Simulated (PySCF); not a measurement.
# Calculated NMR data

Non-relativistic Hamiltonian, one conformer, in vacuum, one averaged value for each set of equivalent atoms. Shielding tensors at PBE0/pcSseg-1 (GIAO); coordinates at the GFN2-xTB level; PySCF 2.14.0 with density-fitted response routines.

Referencing at the same level of theory: ¹H (σ = 31.72 ppm) and ¹³C (σ = 186.93 ppm) against TMS. Where no couplings were computed, multiplicities follow the n + 1 count of equivalent neighbours, and m marks all less simple cases (inequivalent or close neighbours, rings, F or P nearby). Shifts are as computed. Against solution values, carbons near 30 ppm lie about +3 ppm off and those near 130 ppm about +5 ppm. Of 1309 compounds with measured shifts, 239 miss one by over three times the rms of a fit or turn the order of signals round; such compounds aren't used in these exercises.

**1.** `C1[C@@](C(=C)C)(C2CC2)[SiH2]1`, C8H14Si. ¹H NMR (400 MHz, computed): δ 5.60 (br s, 1H), 5.28 (br s, 1H), 2.52 (m, 1H), 2.48 (m, 1H), 1.68 (s, 3H), 1.41 (m, 1H), 1.24 (m, 1H), 0.92 (m, 1H), 0.85 (m, 1H), 0.27 (m, 1H), 0.23 (m, 1H), -0.40 (m, 1H). ¹³C{¹H} NMR (computed): δ 157.0 (C), 114.8 (CH2), 36.0 (C), 25.7 (CH3), 21.7 (CH), 13.9 (CH2), 9.6 (CH2), 2.5 (CH2).

**2.** SMILES CCC1=C[SiH2][C@H]2C[C@@H]1C2, C8H14Si. ¹H NMR (400 MHz, computed): δ 5.47 (t, 1H), 4.54 (m, 2H), 2.66 (m, 2H), 2.42 (m, 1H), 2.19 (q, 2H), 1.81 (m, 1H), 1.69 (m, 2H), 1.05 (t, 3H). ¹³C{¹H} NMR (computed): δ 187.5 (C), 111.9 (CH), 42.0 (CH2), 39.8 (CH), 36.8 (CH2), 16.7 (CH3), 16.4 (CH).

Of two timed runs behind this (PBE0/pcSseg-1 NMR shielding; inputs of 23 atoms), the shorter took 95 s of wall time and the longer 2.4 min, on one thread of Arm Neoverse N1 or Intel Xeon at 2.5 GHz. The hosts were shared with other jobs.
